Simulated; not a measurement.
Reactions of CH₅InN₂ (`N=[C](N)[InH2]`).

Computed with an electronic-structure code on PBE0-D4/def2-TZVP structures; ΔE is electronic, products minus reactants. CCSD(T)/CBS adds triple-zeta CCSD(T) − MP2 to the extrapolated MP2 energy (def2 sets, frozen cores). This one scheme is used for every species. Elements past krypton have def2 core potentials. For Ge, In, Se outer-core shells are correlated without core-valence functions, which leaves a few kJ/mol of doubt a bond. Scalar relativity is left out up to krypton. Each species was taken in one conformer, which may not be the lowest.

| reaction | CCSD/CBS(def2) (kcal/mol) | HF/CBS(def2) (kcal/mol) | CCSD(T)/CBS(def2) (kcal/mol) |
| --- | --- | --- | --- |
| `N=[C](N)[InH2]` + `CCO[SiH2]C` → `CC[O][InH2]` + `C[SiH2]C(=N)N` | 12.5 | 16.3 | 11.8 |
| `N=[C](N)[InH2]` + `CB(N)Cl` → `C[B](Cl)[InH2]` + `N=C(N)N` | 32.7 | 31.1 | 33.3 |
| `N=[C](N)[InH2]` + `[SiH3][SiH2][GeH3]` → `[SiH3][SiH2][InH2]` + `N=[C](N)[GeH3]` | -1.9 | -3.1 | -1.6 |
| `N=[C](N)[InH2]` + `[SiH3][SeH]` → `N=C(N)[Se][SiH3]` + `[InH3]` | 3.7 | 3.7 | 3.1 |
| `N=[C](N)[InH2]` + `OBO` → `[OH][InH2]` + `N=C(N)BO` | 16.3 | 18.0 | 16.1 |
| `N=[C](N)[InH2]` + `[SiH3]C1=NC1` → `[InH2][C]1=NC1` + `N=C(N)[SiH3]` | 0.6 | -0.7 | 0.9 |

Largest T1 diagnostic: 0.017, for `[OH][InH2]`.

Wall times of runs on species here: PBE0-D4/def2-TZVP vibrational analysis (13 runs), 24 s to 5.3 min each. They ran on 2 to 4 threads of various AMD EPYC, Arm Neoverse and Intel Xeon processors (where recorded), plus one NVIDIA H100 GPU for one of the runs. Some shared hosts and GPUs; development build.
